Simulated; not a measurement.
The cluster Si2O3. Total charge 0; singlet. Geometry PBE-D4/def2-SVP.

Cartesian coordinates in Å:
```
Si 0.3174 -0.3093 -1.4701
Si -0.2729 -0.5783 1.3960
O -0.2046 1.0345 0.8190
O 0.0949 1.1709 -0.6346
O 0.0652 -1.3178 -0.1102
```

The structure holds 1 bond(s) between oxygen atoms. Another isomer (singlet) lies 0.65 eV lower at PBE0-D4/def2-TZVP; other spin states weren't run for this one.

**Question.** Estimate the orbital energies around the gap (eV) with PBE-D4/def2-TZVP, BLYP-D4/def2-TZVP, r2SCAN-D4/def2-TZVP, B97M-V/def2-TZVP, PBE0-D4/def2-TZVP.

**Answer.** 
| orbital | PBE-D4/def2-TZVP | BLYP-D4/def2-TZVP | r2SCAN-D4/def2-TZVP | B97M-V/def2-TZVP | PBE0-D4/def2-TZVP |
| --- | --- | --- | --- | --- | --- |
| HOMO−5 | -9.11 | -8.92 | -9.54 | -9.46 | -10.72 |
| HOMO−4 | -8.65 | -8.48 | -9.09 | -9.12 | -10.38 |
| HOMO−3 | -8.58 | -8.41 | -8.99 | -9.08 | -10.24 |
| HOMO−2 | -7.67 | -7.52 | -7.89 | -7.92 | -8.78 |
| HOMO−1 | -7.18 | -7.02 | -7.55 | -7.52 | -8.73 |
| HOMO | -6.58 | -6.45 | -6.83 | -6.87 | -7.75 |
| LUMO | -2.88 | -2.73 | -2.82 | -2.73 | -2.08 |
| LUMO+1 | -2.67 | -2.51 | -2.52 | -2.48 | -1.79 |
| LUMO+2 | -2.62 | -2.48 | -2.48 | -2.22 | -1.45 |
| LUMO+3 | -0.95 | -0.80 | -0.66 | -0.67 | -0.11 |
| LUMO+4 | 0.11 | 0.22 | 0.51 | 0.41 | 0.96 |
| LUMO+5 | 0.56 | 0.69 | 1.02 | 1.05 | 1.75 |

Wall-clock times with 5 atoms in the input: BLYP-D4/def2-TZVP single point, 1.1 s; PBE-D4/def2-TZVP single point, 1.4 s; PBE0-D4/def2-TZVP single point, 1.8 s; r2SCAN-D4/def2-TZVP single point, 2.5 s; B97M-V/def2-TZVP single point, 4.3 s. They ran on 4 threads of Arm Neoverse V1. The times give a sense of scale, and aren't a controlled comparison. The hosts were shared, so the times are rough. The program was a development build.
